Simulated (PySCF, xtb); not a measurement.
B(H)2(Me)(SH2) (CH7BS), SMILES BC.S (of its parts, which are bonded in the computed structure), neutral, multiplicity 1.

The structure is a stationary point at PBE0-D3(BJ)/def2-SVP.

Method: C-PCM-M06-2X/def2-SVP (PySCF 2.14.0).

The values are the electrostatic part of the solvation free energy, E(continuum) − E(gas) at the gas-phase geometry, in a cavity of scaled van der Waals radii (PySCF's table); cavitation and dispersion terms are not included. In vacuum the orbital gap is 10.33 eV. The dipole moment in vacuum is 3.84 D.

```json
[
 {"solvent": "water", "ε": "78.36", "ΔG(elec) (kcal/mol)": "-7.4", "dipole (D)": "5.07", "gap (eV)": "11.29"},
 {"solvent": "diethylether", "ε": "4.24", "ΔG(elec) (kcal/mol)": "-5.4", "dipole (D)": "4.73", "gap (eV)": "11.06"},
 {"solvent": "chlorobenzene", "ε": "5.70", "ΔG(elec) (kcal/mol)": "(withheld)", "dipole (D)": "(withheld)", "gap (eV)": "(withheld)"}
]
```

Fill in the missing entries. (An estimate is asked for; the answer gives what the named calculation found.)


- chlorobenzene, ΔG(elec) (kcal/mol): -5.9
- chlorobenzene, dipole (D): 4.82
- chlorobenzene, gap (eV): 11.12

For comparison, GFN2-xTB/ALPB(water) (xtb, at the GFN2-xTB geometry, all terms of that model) gives -8.2 kcal/mol.
